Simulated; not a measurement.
The numbers below are computed, except where a source is named.
The cadmium ion Cd4+, 44 electrons, occupied as [Kr] 4d7.75 5s0.25 (fractional occupations, a model configuration). Code: a radial shooting solver on a logarithmic mesh with Libxc functionals. Model: Dirac Kohn-Sham, BLYP, spin-unpolarised, spherical densities, point nucleus; open shells are shared between the two j in proportion to 2j + 1.

Normalised radial functions P(r) = r R(r) (large component), r in bohr:

```
   r/bohr * 4s1/2, o 5s1/2, + 5p1/2 (the largest magnitude, 1.26, reaches the edge; | marks zero, & curves that meet)
 0.002448                             +o*
 0.002827                             +o *
 0.003239                             +o *
  0.00374                             +o *
 0.004319                             +o  *
 0.004949                             + o *
 0.005715                             + o *
   0.0066                             + o  *
 0.007562                             + o  *
 0.008733                             + o  *
  0.01009                             + o   *
  0.01156                             |+o   *
  0.01334                             |+o   *
  0.01541                             |+o   *
  0.01766                             |+o   *
  0.02039                             |+o  *
  0.02355                             | &  *
  0.02698                             | & *
  0.03116                             |o&
  0.03599                             o* +
  0.04123                            *o  +
  0.04761                          * o|  +
  0.05499                        *  o |  +
    0.063                      *   o  |   +
  0.07276                    *    o   |  +
  0.08403                   *     o   |  +
  0.09627                   *     o   | +
   0.1112                     *    o  |+
   0.1284                        *  o +
   0.1471                            &o
   0.1699                          +  | o *
   0.1962                         +   |   o    *
   0.2248                        +    |    o       *
   0.2596                        +    |     o        *
   0.2998                        +    |     o       *
   0.3435                          +  |   o      *
   0.3967                            +|o  *
   0.4581                        * o  | +
   0.5249                *      o     |    +
   0.6061        *           o        |      +
      0.7   *                o        |       +
    0.802  *                  o       |       +
   0.9262    *                    o   |    +
     1.07        *                    |&
    1.226             *            +  |      o
    1.415                   * +       |           o
    1.635                +      *     |               o
    1.873              +           *  |                o
    2.163             +              *|                o
    2.498              +             *|             o
    2.862                +            *          o
    3.305                   +         *       o
    3.817                      +      *   o
    4.373                         +   * o
     5.05                           + *o
    5.832                            +&
    6.682                             &
    7.717                             &
```

4s1/2: eigenvalue -160.70 eV, 3 radial nodes at r = 0.0381, 0.153, 0.426 bohr, <r> = 0.870 bohr, 90 % of the charge inside 1.26 bohr. 5s1/2: eigenvalue -45.010 eV, 4 radial nodes at r = 0.0381, 0.152, 0.411, 1.03 bohr, <r> = 2.13 bohr, 90 % of the charge inside 3.04 bohr. 5p1/2 (empty): eigenvalue -36.355 eV, 3 radial nodes at r = 0.131, 0.408, 1.11 bohr, <r> = 2.39 bohr, 90 % of the charge inside 3.42 bohr.

The calculation behind this took 0.2 s of wall time on one thread (processor not recorded).
